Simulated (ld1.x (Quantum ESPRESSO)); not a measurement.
**Mg: PAW pseudisation with LDA (PZ), scalar-relativistic reference atom.**

* Element: Mg
* Generator: ld1.x (Quantum ESPRESSO) 7.5
* Type: PAW
* Functional: LDA (PZ)
* Relativity: scalar-relativistic
* Frozen core: [He] 2s2
* Valence charge: 8
* Reference configuration: 2p6 3s1.75 3p0.25
* Partial waves: 3s (bound): rcut 2.80, rcutus 3.00 bohr; 3s channel at 0.75 Ry: rcut 2.80, rcutus 3.00 bohr; 2p (bound): rcut 1.10, rcutus 1.40 bohr; 3p (bound): rcut 1.10, rcutus 1.40 bohr
* Local potential: all-electron potential smoothed inside 1.10 bohr (lloc = -1)
* Core correction: Bessel-smoothed model core, default radius (core density twice the valence density)
* Augmentation charge: PSQ, inside the norm-conserving radii

All-electron outer shells of the reference configuration (LDA (PZ), scalar-relativistic, ld1.x):

```json
{"shell": "1s", "level (eV)": "-1253.98", "outermost node (bohr)": "–", "outermost maximum (bohr)": "0.09"}
{"shell": "2s", "level (eV)": "-79.83", "outermost node (bohr)": "0.18", "outermost maximum (bohr)": "0.55"}
{"shell": "2p", "level (eV)": "-47.25", "outermost node (bohr)": "–", "outermost maximum (bohr)": "0.48"}
{"shell": "3s", "level (eV)": "-5.06", "outermost node (bohr)": "0.90", "outermost maximum (bohr)": "2.50"}
{"shell": "3p", "level (eV)": "-1.59", "outermost node (bohr)": "0.95", "outermost maximum (bohr)": "3.46"}
```

Calculated quality:

- Cutoffs needed: 45 Ry and 70 Ry (the cutoffs (Ry, on a coarse ladder) from which the occupation-weighted sum of valence levels, in a spherical-Bessel basis at the reference potential, stays within 10 and 1 mRy of its value at 400 Ry)
- Ghost test: no extra level below or beside the all-electron valence levels (s, p, d, f tested) (spherical-Bessel basis up to 400 Ry, 20 bohr box)
- Configuration tests: 1 of 9 tests not solved or not reliable; not counted: 2p5 3s2 3p0 (solver errors, printed error -613 eV)
- Lowest eigenvalue of the overlap operator: 0.13 (p channel)
- Density cutoff estimated by the generator: 225 Ry

Generation and tests took about 1.2 s on one core of a shared server CPU.
